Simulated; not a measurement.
## Worked example: C3H9Al + B(CH3)(SH)2 → C2H7AlS + B(CH3)2(SH)

Species: C3H9Al `C[CH2][AlH][CH3]`, singlet; B(CH3)(SH)2, singlet; C2H7AlS `C[CH2][AlH][SH]`, singlet; B(CH3)2(SH), singlet. The partners trade CH3 for SH: Al–CH3 and B–SH bonds give way to Al–SH and B–CH3.

Shapes, held fixed at every level: PBE0-D4/def2-TZVP. Flexible molecules stand in one conformer, not always the lowest. Programs: an electronic-structure code. Electronic energies: no zero-point or thermal term.

At CCSD(T)/CBS estimate; 1 Eh = 2625.50 kJ/mol:

| species | energy (Eh) |
| --- | --- |
| C3H9Al | -361.589856 |
| B(CH3)(SH)2 | -861.478015 |
| C2H7AlS | -720.151552 |
| B(CH3)2(SH) | -502.939183 |

Work out ΔE of the reaction at this level.


1. Products less reactants: (-720.151552) + (-502.939183) − [(-361.589856) + (-861.478015)] = -0.022864 Eh = -60.0 kJ/mol.

Other levels give -67.7 (HF/def2-TZVPP) to -54.4 kJ/mol (PBE-D4/def2-TZVPP). No measured value is set beside it here. The CBS estimate extrapolates MP2 from def2-TZVPP and def2-QZVPP and adds CCSD(T) − MP2 in the triple-zeta set, cores frozen.

Time and hardware: 31 of the runs behind this (inputs of 9 to 13 atoms) took 2 s to 6.4 min of wall time each (median 8.5 s), on 2 to 4 threads of AMD EPYC 7R13 or Intel Xeon at 2.8 GHz (where recorded), plus one NVIDIA H100 GPU for one of the runs. Some hosts and some GPUs were shared, so the times are rough. The program was a development build.
